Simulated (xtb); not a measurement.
xtb input:

```bash
xtb mol.xyz --gfn 2 --sp --chrg 1 --uhf 2
```
mol.xyz:
```
5

Ta     0.00000000     0.00000000     0.00000000
O     -0.00000000    -0.00000000    -1.90186068
H     -0.00000000    -0.00000000    -2.85548913
O      0.00000000     0.00000000     1.90186068
H      0.00000000     0.00000000     2.85548913
```

Question: What final total energy does it print?

Answer: -10.60982 Eh (GFN2-xTB).
